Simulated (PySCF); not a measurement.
C3H4F2O2, SMILES C1(OCOC1)(F)F. Atoms are numbered in the order given.

```xyz
11

F     -1.3761     0.7274    -0.8375
C     -0.5093     0.3398     0.1118
F     -0.9894     0.8173     1.2751
C     -0.3079    -1.1778     0.1611
O      0.9184    -1.3551    -0.4912
C      1.6495    -0.2169    -0.1831
O      0.7229     0.8517    -0.1556
H     -1.1005    -1.7210    -0.3679
H     -0.2717    -1.4945     1.2206
H      2.3984    -0.0305    -0.9650
H      2.1394    -0.2993     0.8095
```
Charge 0, spin multiplicity 1.

Geometry: PBE0-D3(BJ)/def2-SVP. One conformer was computed; it need not be the lowest.

Vertical ionisation energy (IE) and electron affinity (EA) in eV. Rows of orbital energies are one-electron estimates. Where ΔSCF, EOM or ADC give a negative EA the extra electron is unbound and the value depends on the basis.

| level | IE | EA |
|---|---|---|
| −ε(HOMO), −ε(LUMO), CAM-B3LYP/def2-TZVP (PySCF) | 9.94 | -2.08 |
| −ε(HOMO), −ε(LUMO), PBE/def2-TZVP (PySCF) | 6.79 | -0.47 |
